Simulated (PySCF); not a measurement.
Computed structure and properties of Ce(NC)3

System: Ce(NC)3 (singlet in the valence; each metal's 4f electrons, 1 of them, lie in its core potential, out of spins and levels); start: template (D3h). Method: PySCF 2.14.0, RKS r2SCAN, Ce lcecp-1-SVP with ECP47, N def2-SVP, C def2-SVP; non-relativistic Hamiltonian with scalar-relativistic core potentials where named; density fitting; no spin-orbit coupling.

Input of the relaxation:

```python
mol = gto.M(atom='''
Ce    -0.00000     0.00000     0.00000
N      2.42499     0.00001    -0.00000
C      3.60499     0.00001    -0.00000
N     -1.21250     2.10010     0.00000
C     -1.80250     3.12201     0.00000
N     -1.21249    -2.10011    -0.00000
C     -1.80249    -3.12202    -0.00000''',
    basis={'Ce': 'lcecp-1-SVP', 'N': 'def2-SVP', 'C': 'def2-SVP'},
    ecp={'Ce': 'lcecp-1-SVP'},
    charge=0, spin=0)
mf = dft.RKS(mol, xc='R2SCAN')
mf.grids.atom_grid = (50, 194)  # f atoms: unpruned, at least (60, 302)
mf = mf.density_fit()  # fitting sets: Ce AutoAux, N def2-universal-JKFIT, C def2-universal-JKFIT
mf.conv_tol = 1e-08; mf.max_cycle = 55
mf.kernel(dm0)  # dm0: converged density of the start geometry
# quasi-Newton relaxation in Cartesian coordinates to a largest gradient under 0.00045 Eh/bohr, steps kept in the point group
```

Run from Python with OMP_NUM_THREADS=2; the lines above give its settings. Where DIIS fails, smearing, a level shift and second-order steps follow.
It took 32 s on 2 threads of Arm Neoverse V1, on a shared host, from the converged density of the start.

Course of the relaxation:

```json
{"step": "0", "energy above end (eV)": "0.2067", "largest force component within the symmetry (eV/Å)": "2.296"}
{"step": "1", "energy above end (eV)": "0.0787", "largest force component within the symmetry (eV/Å)": "1.335"}
{"step": "2", "energy above end (eV)": "0.0028", "largest force component within the symmetry (eV/Å)": "0.366"}
{"step": "3", "energy above end (eV)": "0.0000", "largest force component within the symmetry (eV/Å)": "0.020"}
{"step": "4", "energy above end (eV)": "0.0000", "largest force component within the symmetry (eV/Å)": "0.001"}
```

Relaxed geometry (D3h):

```xyz
7

Ce    0.0000    0.0000    0.0000
N     2.3241    0.0000    0.0000
C     3.5152    0.0000    0.0000
N    -1.1620    2.0127    0.0000
C    -1.7576    3.0443    0.0000
N    -1.1620   -2.0127    0.0000
C    -1.7576   -3.0443    0.0000
```

```
    contact      Å
Ce1–N2 (NC)  2.324
Ce1–N4 (NC)  2.324
Ce1–N6 (NC)  2.324
```

On the finer grid (75, 302):

```yaml
HOMO: -7.41 eV
LUMO: -3.73 eV
Dipole_about_the_centre_of_mass: 0.00 D
Set_of_Mulliken_populations_of_Ce1_outside_the_core_potential: s 2.15, p 6.19, d 1.12, f 0.06
D3_BJ_dispersion_energy_not_in_the_energies: -0.054 eV
```

```json
{"atom": "Ce1", "Mulliken (e)": "1.48", "Löwdin (e)": "1.01", "spin (e)": "0.00"}
{"atom": "N2", "Mulliken (e)": "-0.38", "Löwdin (e)": "-0.27", "spin (e)": "0.00"}
{"atom": "C3", "Mulliken (e)": "-0.11", "Löwdin (e)": "-0.06", "spin (e)": "0.00"}
{"atom": "N4", "Mulliken (e)": "-0.38", "Löwdin (e)": "-0.27", "spin (e)": "0.00"}
{"atom": "C5", "Mulliken (e)": "-0.11", "Löwdin (e)": "-0.06", "spin (e)": "0.00"}
{"atom": "N6", "Mulliken (e)": "-0.38", "Löwdin (e)": "-0.27", "spin (e)": "0.00"}
{"atom": "C7", "Mulliken (e)": "-0.11", "Löwdin (e)": "-0.06", "spin (e)": "0.00"}
```

The 4f levels lie in the core potential and are missing. Their spin isn't counted.

No frequency check is given for this geometry.

Taking off one NC (charge -1, singlet; the rest: singlet) in vacuum, both parts rigid, costs 8.48 eV; the small basis without counterpoise inflates it. Most of it is the attraction of opposite charges; other ways to part are cheaper, and one spin state was tried for the rest.

Rigid scan of NC along the line from its metal:

```tsv
distance to N2 (Å)	energy (eV)
2.02	0.820
2.12	0.319
2.22	0.070
2.32	0.000
2.42	0.054
2.52	0.191
2.72	0.611
3.02	1.361
3.42	2.295
3.92	3.191
```

One start shape was tried, so this needn't be the lowest isomer.

An lcecp potential fixes the number of 4f electrons, so in runs with it no electron can move into or out of that shell.
